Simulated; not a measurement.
Reactions of H3MgN, SMILES `[NH2][MgH]`.

Gas-phase electronic energies from the program, PBE0-D4/def2-TZVP geometries. CCSD(T)/CBS adds triple-zeta CCSD(T) − MP2 to the extrapolated MP2 energy (def2 sets, frozen cores). This one scheme is used for every species, atoms too. No spin–orbit coupling; open shells (•) take unrestricted orbitals. Spin–orbit coupling would lower the free atoms: a little for Cl, F. Bonds to Mg are less sure, by a few kJ/mol each and by 10 to 20 or more in all where they break to atoms, as the def2 sets lack core-valence functions. Each species was taken in one conformer, which may not be the lowest.

(1) Order these by ΔE at CCSD(T)/CBS, lowest first. (Estimate.)
A. `[NH2][MgH]` + `[SiH3]`• → `[NH2][Mg]`• + SiH₄
B. `[NH2][MgH]` + HCl → `[MgH][Cl]` + NH₃
C. `[NH2][MgH]` + Cl• → `[NH2][Mg]`• + HCl
D. `[NH2][MgH]` → 3 H• + Mg (atom) + N•
E. `[NH2][MgH]` + `[CH3]`• → `[NH2][Mg]`• + CH₄
F. `[NH2][MgH]` + H–F → `[F][MgH]` + NH₃
G. `[NH2][MgH]` + `CCNCF` → `C[CH2][Mg][NH2]` + `NCF`
H. `[NH2][MgH]` + F• → `[NH2][Mg]`• + H–F

Largest T1 diagnostic: 0.015, for `[SiH3]`•.

## Answers

(1) H (-66.7 kcal/mol), E (-37.2 kcal/mol), B (-35.2 kcal/mol), C (-32.0 kcal/mol), F (-30.0 kcal/mol), A (-21.6 kcal/mol), G (-8.4 kcal/mol), D (+306.5 kcal/mol).

Wall times of runs on species here (2 to 13 atoms): PBE0-D4/def2-TZVP relaxation (14 runs), 0.65 to 36 s each; PBE0-D4/def2-TZVP vibrational analysis (14 runs), 1.2 s to 2.1 min each. They ran on 2 to 4 threads of various AMD EPYC and Arm Neoverse processors (where recorded). Some hosts were shared, so the times are rough. The program was a development build.
